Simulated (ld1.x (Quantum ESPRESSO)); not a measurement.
Ta: RRKJ pseudisation with PBEsol, scalar-relativistic reference atom.

| Item | Value |
| --- | --- |
| Element | Ta |
| Generator | ld1.x (Quantum ESPRESSO) 7.5 |
| Type | norm-conserving RRKJ (Kleinman–Bylander form) |
| Functional | PBEsol |
| Relativity | scalar-relativistic |
| Frozen core | [Kr] 4d10 4f14 |
| Valence charge | 13 |
| Reference configuration | 5s2 5p6 5d3 6s2 6p0 |
| Partial waves | 5s (bound): rc 1.80 bohr; 5p (bound): rc 1.90 bohr; 5d (bound): rc 2.30 bohr |
| Local potential | all-electron potential smoothed inside 2.05 bohr (lloc = -1) |
| Core correction | Bessel-smoothed model core, default radius (core density twice the valence density) |
| rho0 | 0.005 |

Occupied shells without a wave of their own: 6s. They enter only through the test configuration that unscreens the potential, and ld1.x also counts them in the model core charge.

All-electron outer shells of the reference configuration (PBEsol, scalar-relativistic, ld1.x):

| shell | level (eV) | outermost node (bohr) | outermost maximum (bohr) |
| --- | --- | --- | --- |
| 4d | -222.03 | 0.22 | 0.46 |
| 5s | -73.03 | 0.54 | 0.98 |
| 5p | -39.42 | 0.58 | 1.13 |
| 4f | -24.73 | – | 0.44 |
| 6s | -5.47 | 1.32 | 2.78 |
| 5d | -3.62 | 0.65 | 1.58 |
| 6p | -1.36 | 1.59 | 3.85 |

**Question.** Is a potential produced?

**Answer.** No. ld1.x (Quantum ESPRESSO) 7.5 stopped with "run_pseudo: Errors in PS-KS equation": the pseudo-atom solver did not find the valence states with the expected number of nodes, which is the usual sign of a ghost state. Before that it printed "Warning: n=2, l=0 expected 1 nodes, found 2".

Timing: the run behind this lasted 0.69 s of wall time on one thread (processor not recorded).
